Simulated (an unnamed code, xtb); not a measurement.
## Two isomers of C5H10FN

Structure I is `C[C@@H]1NCC[C@H]1F`, a singlet and structure II is `N[C@@H]1CCC[C@H]1F`, a singlet. Both are isolated molecules in the gas phase, relaxed with r2SCAN-D4/def2-SVP; each stands in its lowest conformer found.

Task: Which of the two would you expect CCSD(T)/def2-SVP + ΔMP2/def2-TZVPP electronic energies to favour?

Result: Structure II; the calculation gives E(II) − E(I) = −5.2 kcal/mol.

Level by level:

| level | geometry | E(II) − E(I) (kcal/mol) | departure from the last row (kcal/mol) | job, with rough time for the two |
| --- | --- | --- | --- | --- |
| r2SCAN-D4/def2-SVP | r2SCAN-D4/def2-SVP | −3.7 | +1.5 | optimisation, 69 s |
| HF/def2-SVP | r2SCAN-D4/def2-SVP | −3.1 | +2.0 | part of the CCSD(T) run |
| MP2/def2-SVP | r2SCAN-D4/def2-SVP | −5.1 | +0.1 | part of the CCSD(T) run |
| CCSD(T)/def2-SVP | r2SCAN-D4/def2-SVP | −4.5 | +0.7 | single point |
| CCSD(T)/def2-SVP + ΔMP2/def2-TZVPP | r2SCAN-D4/def2-SVP | −5.2 |  | single point, 1.7 min |

As drawn, II has 1 C–C, 1 N–H in place of 1 C–N, 1 C–H.

The levels shown agree on the order. The largest departure from CCSD(T)/def2-SVP + ΔMP2/def2-TZVPP is that of HF/def2-SVP, 2.0 kcal/mol. Levels run at GFN2-xTB geometries aren't shown. The last row adds to CCSD(T) the change of the MP2 difference between the two basis sets, here −0.7 kcal/mol.

With thermal terms from frequencies at re-optimised GFN2-xTB minima (ideal gas, soft modes damped towards free rotors, one conformer each, 298.15 K, 1 atm): on the last row, ΔE + ΔZPE = −4.7, ΔH = −4.7, ΔG = −4.6 kcal/mol.

The correlated steps freeze 7 core orbitals. Run with the unnamed code, xtb 6.7.1; the last row on 4 threads of Arm Neoverse V1 on a shared host.

Wall time of the runs with 17 atoms in the input: unnamed code (10 runs), 0.2 to 41 s each. They ran on 4 threads of Arm Neoverse V1. The machines were shared, so the times are rough. The unnamed code was a development build.
